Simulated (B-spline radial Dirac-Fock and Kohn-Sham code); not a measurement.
## Relativistic shifts of the levels of Rf⁶⁹⁺

System: Rf⁶⁹⁺, configuration [Ar] 3d10 4s2 4p5 (predicted ground configuration).

Both columns are ΔSCF binding energies of the configuration average from an atomic code on a B-spline grid: non-relativistic Hartree-Fock with a point nucleus, and Dirac-Fock with a finite nucleus and the Coulomb interaction alone, averaged over the two j levels with weights 2j+1.

```csv
shell,Hartree-Fock (eV),Dirac-Fock (eV),shift (eV),shift (%)
1s,134745.6,162527.1,+27781.56,+20.62
2s,27737.4,35686.7,+7949.27,+28.66
3s,10340.8,12559.4,+2218.59,+21.45
3d,9432.9,9477.4,+44.54,+0.47
4s,5228.3,6043.6,+815.35,+15.60
4p,5070.2,5426.5,+356.25,+7.03
```

Relativity binds 1s, 2s, 3s, 3d, 4s, 4p more strongly, among those listed most of all 2s in relative terms.

Values without a named source are computed, but for edge energies of neutral atoms, which are taken from tables.
